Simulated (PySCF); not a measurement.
Molfile (atoms numbered from 1):
```
C6H5NO2
     RDKit          3D

 14 14  0  0  0  0  0  0  0  0999 V2000
    2.5127    0.7827    1.4627 N   0  0  0  0  0  0  0  0  0  0  0  0
    1.9046    0.3684    0.5891 C   0  0  0  0  0  0  0  0  0  0  0  0
    1.1001   -0.1468   -0.4906 C   0  0  0  0  0  0  0  0  0  0  0  0
    0.1008    0.9391   -0.8974 C   0  0  0  0  0  0  0  0  0  0  0  0
    0.3001    1.7886   -1.7123 O   0  0  0  0  0  0  0  0  0  0  0  0
   -1.1596    0.7273   -0.0900 C   0  0  0  0  0  0  0  0  0  0  0  0
   -1.0836   -0.6773    0.5042 C   0  0  0  0  0  0  0  0  0  0  0  0
    0.2315   -1.2789    0.0640 C   0  0  0  0  0  0  0  0  0  0  0  0
    0.5521   -2.4274    0.1228 O   0  0  0  0  0  0  0  0  0  0  0  0
    1.7584   -0.4617   -1.3045 H   0  0  0  0  0  0  0  0  0  0  0  0
   -1.1902    1.5014    0.6804 H   0  0  0  0  0  0  0  0  0  0  0  0
   -2.0309    0.8754   -0.7284 H   0  0  0  0  0  0  0  0  0  0  0  0
   -1.0949   -0.6694    1.5964 H   0  0  0  0  0  0  0  0  0  0  0  0
   -1.9018   -1.3219    0.1815 H   0  0  0  0  0  0  0  0  0  0  0  0
  1  2  3  0
  2  3  1  0
  3  4  1  0
  4  5  2  0
  4  6  1  0
  6  7  1  0
  7  8  1  0
  8  9  2  0
  8  3  1  0
  3 10  1  0
  6 11  1  0
  6 12  1  0
  7 13  1  0
  7 14  1  0
M  END
```

Geometry: GFN2-xTB; GIAO absolute shieldings from PySCF 2.14.0 with density-fitted response routines, gas phase, non-relativistic, averaged over equivalent atoms.

At KT2/6-31G-J (128 basis functions, 78 s wall time on 1 thread of an Intel Xeon, shared host):
| atoms | σ (ppm) |
| --- | --- |
| N1 | -4.8 |
| C4/C8 | -1.9 |
| C2 | 91.8 |
| C3 | 147.0 |
| C6/C7 | 156.2 |
| O5/O9 | -317.0 |
| H11/H13 | 29.33 |
| H10 | 29.60 |
| H12/H14 | 30.01 |

Q: Predict the values at PBE0/pcSseg-1 on the same geometry.

A: 
| atoms | σ at PBE0/pcSseg-1 | change |
| --- | --- | --- |
| N1 | -43.0 | -38.2 |
| C4/C8 | -19.5 | -17.6 |
| C2 | 71.9 | -19.9 |
| C3 | 138.9 | -8.1 |
| C6/C7 | 148.1 | -8.1 |
| O5/O9 | -349.9 | -32.9 |
| H11/H13 | 28.35 | -0.98 |
| H10 | 28.44 | -1.16 |
| H12/H14 | 28.83 | -1.18 |

The largest change is at N1 (nitrile nitrogen). Cost: 178 basis functions, 49 s wall time on 1 thread of an Intel Xeon, shared host. The order of the carbon signals is the same at both levels.
